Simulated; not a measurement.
All-electron atom: Ac LIV in [Kr]. All-electron calculation, scalar-relativistic Kohn-Sham, LDA (Slater exchange, VWN5 correlation), spin-polarised, spherical densities, finite nucleus; Fermi nuclear charge, rms radius 5.6697 fm. Program: a radial shooting solver on a logarithmic mesh with Libxc functionals.

Radial electron density D(r) = 4 pi r^2 rho(r):

r (bohr),D(r) (e/bohr)
0.0006368,9.915
0.0007179,11.75
0.0008095,13.89
0.0009054,16.20
0.001021,19.06
0.001151,22.36
0.001298,26.15
0.001463,30.48
0.00165,35.38
0.00186,40.89
0.002081,46.60
0.002346,53.31
0.002645,60.62
0.002982,68.46
0.003362,76.71
0.003791,85.21
0.004274,93.74
0.004781,101.5
0.00539,109.2
0.006078,116.0
0.006853,121.5
0.007726,125.3
0.008711,127.2
0.009822,127.1
0.01099,125.3
0.01239,122.0
0.01397,118.1
0.01575,114.6
0.01775,112.8
0.02002,113.9
0.02257,118.8
0.02525,126.9
0.02846,138.7
0.03209,151.7
0.03618,163.2
0.0408,170.1
0.046,170.1
0.05186,162.8
0.05801,151.0
0.06541,137.2
0.07375,127.5
0.08315,126.2
0.09375,133.7
0.1057,145.4
0.1192,153.7
0.1333,151.3
0.1503,135.1
0.1695,108.4
0.1911,80.05
0.2154,58.90
0.2429,48.32
0.2739,44.83
0.3063,42.06
0.3454,35.31
0.3894,24.91
0.4391,14.29
0.495,6.520
0.5582,2.317
0.6293,0.6267
0.7039,0.1411
0.7936,0.02072
0.8948,0.002107
1.009,0.0001422

D(r) has 3 maxima, at r = 0.00921, 0.0435, 0.123 bohr, and minima at 0.0182, 0.0799 bohr, inside which lie 1.85, 10.83 electrons.

Timing: the calculation behind this took 0.15 s on one thread (processor not recorded).
